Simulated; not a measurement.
Reactions of CH$_{3}$AlF$_{2}$O (`C[O][Al]([F])[F]`).

Program: an electronic-structure code. Geometries: PBE0-D4/def2-TZVP. ΔE: electronic, gas phase. CBS: MP2 limit from def2 TZ/QZ plus the TZ coupled-cluster correction, frozen cores. This one scheme is used for every species. Elements past krypton have def2 core potentials. For Br, Cd, Ga, Hf outer-core shells are correlated without core-valence functions, which leaves a few kJ/mol of doubt a bond. Scalar relativity is left out up to krypton. One conformer a species, not always the lowest.

| reaction | CCSD(T)/CBS(def2) (eV) |
| --- | --- |
| `C[O][Al]([F])[F]` + `[SiH3]O[Si]S` → `C[O][Al]([F])[SH]` + `F[Si]O[SiH3]` | ? |
| `C[O][Al]([F])[F]` + `[OH][Ga]([SH])[SH]` → `[OH][Al]([F])[F]` + `C[O][Ga]([SH])[SH]` | -0.05 |
| `C[O][Al]([F])[F]` + `CC[Si]S` → `CC[Si]SC` + `[OH][Al]([F])[F]` | -0.52 |
| `C[O][Al]([F])[F]` + CH₃SH → `C[S][Al]([F])[F]` + CH₃OH | ? |
| `C[O][Al]([F])[F]` + `[NH2][Cd][O][SiH3]` → `C[O][Al]([F])[O][SiH3]` + `[NH2][Cd][F]` | 0.14 |
| `C[O][Al]([F])[F]` + `[F][Hf]([F])([Cl])[Br]` → `C[O][Al]([F])[Cl]` + `[F][Hf]([F])([F])[Br]` | 0.04 |
| `C[O][Al]([F])[F]` + `O[SiH]([SiH3])P` → `C[O][Al]([OH])[F]` + `F[SiH]([SiH3])P` | 0.06 |
| `C[O][Al]([F])[F]` + `[AlH2][B]([SiH3])O[SiH3]` → `[F][Al]([F])[O][SiH3]` + `CO[B]([AlH2])[SiH3]` | -0.36 |

Fill in the missing values. (Best estimate.)

The program gave: `C[O][Al]([F])[F]` + `[SiH3]O[Si]S` → `C[O][Al]([F])[SH]` + `F[Si]O[SiH3]`: -0.25 eV; `C[O][Al]([F])[F]` + CH₃SH → `C[S][Al]([F])[F]` + CH₃OH: +0.24 eV.

Largest T1 diagnostic: 0.016, for `[NH2][Cd][F]`.

Wall-clock times of runs on species here (5 to 13 atoms): PBE0-D4/def2-TZVP relaxation (24 runs), 2.7 s to 1.9 min each on 2 to 4 threads, plus one NVIDIA H100 GPU for 3 of the runs; PBE0-D4/def2-TZVP vibrational analysis (19 runs), 7.5 s to 6.8 min each on 2 to 4 threads. They ran on various AMD EPYC, Arm Neoverse and Intel Xeon processors (where recorded). Some hosts and some GPUs were shared, and the program was a development build.
